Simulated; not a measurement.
Values are calculated unless marked as measured or tabulated.
Q: Species: U2+. Configuration: [Rn] 5f4 (the NIST ground configuration). Code: a radial shooting solver on a logarithmic mesh with Libxc functionals. Model: scalar-relativistic Kohn-Sham, LDA (Slater exchange, VWN5 correlation), spin-polarised, spherical densities, finite nucleus; open shells are filled with parallel spins first (spin-orbit coupling, left out, can overturn this in heavy ions); Fermi nuclear charge, rms radius 5.8571 fm. Some entries of the table are withheld. Estimate them.

orbital,occ.,eigenvalue (eV),<r^2> (bohr^2)
1s down,1,-115843.1,0.0002623
1s up,1,-115843.1,0.0002623
2s up,1,-21671.25,0.003918
2s down,1,-21671.24,0.003917
2p up,3,-18028.21,0.003498
2p down,3,-18028.20,0.003498
3s up,1,-5478.070,0.02509
3s down,1,-5477.765,0.02509
3p up,3,-4466.156,0.02687
3p down,3,-4465.842,0.02687
3d up,5,-3583.192,0.02237
3d down,5,-3582.941,0.02237
4s up,1,-1401.326,0.1159
4s down,1,-1401.094,0.1159
4p up,3,-1070.480,0.1353
4p down,3,-1070.267,0.1353
4d up,5,-736.2192,0.1476
4d down,5,-735.9879,0.1476
4f up,7,-381.6563,0.1474
4f down,7,-381.3289,0.1473
5s up,1,-318.8386,0.4982
5s down,1,-317.7495,0.4968
5p up,3,-216.4144,0.6356
5p down,3,-215.0006,0.6332
5d up,5,-108.6353,0.8946
5d down,5,-106.8614,0.8905
6s up,1,-59.0764,2.452
6s down,1,-57.0918,2.476
6p up,3,-34.9075,3.765
6p down,3,-33.2886,3.851
7s up,0,-14.4873,13.80
5f up,4,-14.2907,2.888
7s down,0,-13.8944,14.36
6d up,0,-13.5453,(1)
6d down,0,-12.6505,(2)
5f down,0,-12.4514,3.139
7p up,0,(3),22.60
7p down,0,(4),23.81
6f up,0,-3.9998,57.98
6f down,0,-3.8835,62.87

A: 
(1) 6d up <r^2> (bohr^2): 8.963
(2) 6d down <r^2> (bohr^2): 9.553
(3) 7p up eigenvalue (eV): -9.5966
(4) 7p down eigenvalue (eV): -9.2245

Timing: the calculation behind this took 0.46 s of wall time on one thread of Arm Neoverse N1. The host was shared, so the time is rough.
